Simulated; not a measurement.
Geometry optimisation, DFT PBEsol, scalar-relativistic, plane waves, PAW.

Input:

```yaml
crystal:
  lattice:
    - [10.04, 0.0, 0.0]
    - [-5.02, 8.694895, 0.0]
    - [0.0, 0.0, 11.0]
  atoms:
    - { symbol: B, position: [0.0, 0.0, 0.0909091] }
    - { symbol: "N", position: [0.1666667, 0.0833333, 0.0909091] }
    - { symbol: B, position: [0.0, 0.25, 0.0909091] }
    - { symbol: "N", position: [0.1666667, 0.3333333, 0.0909091] }
    - { symbol: B, position: [0.0, 0.5, 0.0909091] }
    - { symbol: "N", position: [0.1666667, 0.5833333, 0.0909091] }
    - { symbol: B, position: [0.0, 0.75, 0.0909091] }
    - { symbol: "N", position: [0.1666667, 0.8333333, 0.0909091] }
    - { symbol: B, position: [0.25, 0.0, 0.0909091] }
    - { symbol: "N", position: [0.4166667, 0.0833333, 0.0909091] }
    - { symbol: B, position: [0.25, 0.25, 0.0909091] }
    - { symbol: "N", position: [0.4166667, 0.3333333, 0.0909091] }
    - { symbol: B, position: [0.25, 0.5, 0.0909091] }
    - { symbol: "N", position: [0.4166667, 0.5833333, 0.0909091] }
    - { symbol: B, position: [0.25, 0.75, 0.0909091] }
    - { symbol: "N", position: [0.4166667, 0.8333333, 0.0909091] }
    - { symbol: B, position: [0.5, 0.0, 0.0909091] }
    - { symbol: "N", position: [0.6666667, 0.0833333, 0.0909091] }
    - { symbol: B, position: [0.5, 0.25, 0.0909091] }
    - { symbol: "N", position: [0.6666667, 0.3333333, 0.0909091] }
    - { symbol: B, position: [0.5, 0.5, 0.0909091] }
    - { symbol: "N", position: [0.6666667, 0.5833333, 0.0909091] }
    - { symbol: B, position: [0.5, 0.75, 0.0909091] }
    - { symbol: "N", position: [0.6666667, 0.8333333, 0.0909091] }
    - { symbol: B, position: [0.75, 0.0, 0.0909091] }
    - { symbol: "N", position: [0.9166667, 0.0833333, 0.0909091] }
    - { symbol: B, position: [0.75, 0.25, 0.0909091] }
    - { symbol: "N", position: [0.9166667, 0.3333333, 0.0909091] }
    - { symbol: B, position: [0.75, 0.5, 0.0909091] }
    - { symbol: "N", position: [0.9166667, 0.5833333, 0.0909091] }
    - { symbol: B, position: [0.75, 0.75, 0.0909091] }
    - { symbol: "N", position: [0.9166667, 0.8333333, 0.0909091] }
    - { symbol: "N", position: [0.16549, 0.568806, 0.2209091] }
    - { symbol: H, position: [0.1742875, 0.5667893, 0.3145455] }
basis:
  ecutwfc: 420.0
kpoints:
  mp_grid: { grid: [2, 2, 1] }
hamiltonian:
  xc: pbesol
scf:
  occupations: { method: gaussian, width: 0.02 }
  lower_state_search: "off"
relax:
  f_tol: 0.03
  max_steps: 60
  adjacent_minimum: "off"
output:
  write_density: true
  write_potential: true
  elf: true
  volumetric_format: npy
```

Run as:

```bash
$ dft run input.yaml --threads 2 --pin off --max-ram 5120MiB --backend cpu --events-out ev --progress --plain --runs-dir out
```

Task: Where does it end, and by what steps?

Result: The run converged. Limits of this set-up: slab without dipole correction, open-shell adsorbate without spin, a typed lattice constant that wasn't relaxed here. After 16 steps the energy has fallen by 2.959 eV; H34 moved furthest, 0.97 Å.

```
step  energy less start (eV)  largest force component (eV/Å)  accepted
   0                  0.0000                           2.369       yes
   1                 -0.3718                           1.954       yes
   2                 -0.6897                           3.547       yes
   3                 -1.3539                           4.357       yes
   4                 -1.9711                           3.187       yes
   5                 -2.5621                           1.685       yes
   6                 -2.6658                           0.849       yes
   7                 -2.7054                           0.283       yes
   8                 -2.7348                           0.365       yes
   9                 -2.7888                           1.031       yes
  10                 -2.8293                           1.129       yes
  11                 -2.8905                           0.770       yes
  12                 -2.9427                           0.260       yes
  13                 -2.9515                           0.262       yes
  14                 -2.9506                           0.289        no
  15                 -2.9579                           0.065       yes
  16                 -2.9587                           0.017       yes
```

```xyz
34
Lattice="10.0400 0.0000 0.0000 -5.0200 8.6949 0.0000 0.0000 0.0000 11.0000" Properties=species:S:1:pos:R:3
B -0.030 -0.010 0.908
N 1.225 0.710 0.898
B -1.268 2.162 1.041
N -0.021 2.862 1.095
B -2.593 4.317 1.092
N -1.346 5.094 1.299
B -3.803 6.511 0.920
N -2.544 7.241 0.924
B 2.476 0.000 0.909
N 3.736 0.711 0.946
B 1.220 2.161 0.984
N 2.483 2.884 0.985
B 0.023 4.300 1.471
N 1.251 5.065 1.126
B -1.296 6.557 1.072
N -0.031 7.233 1.070
B 4.991 -0.008 0.990
N 6.245 0.711 0.973
B 3.730 2.164 0.952
N 4.990 2.884 0.950
B 2.479 4.338 0.999
N 3.735 5.061 0.912
B 1.238 6.494 1.050
N 2.482 7.234 0.947
B 7.503 -0.013 0.951
N 8.755 0.712 0.942
B 6.243 2.160 0.984
N 7.497 2.887 1.050
B 4.976 4.331 0.923
N 6.232 5.058 0.942
B 3.734 6.507 0.915
N 4.991 7.233 0.895
N -0.796 4.684 2.682
H -0.475 5.572 3.095
```

Whether the end is a true minimum wasn't checked by a vibrational analysis.

Time of the run: 2.8 min on 2 threads of AMD EPYC 7R13 Processor (Zen 3) (shared host), peak memory 1.7 GiB.
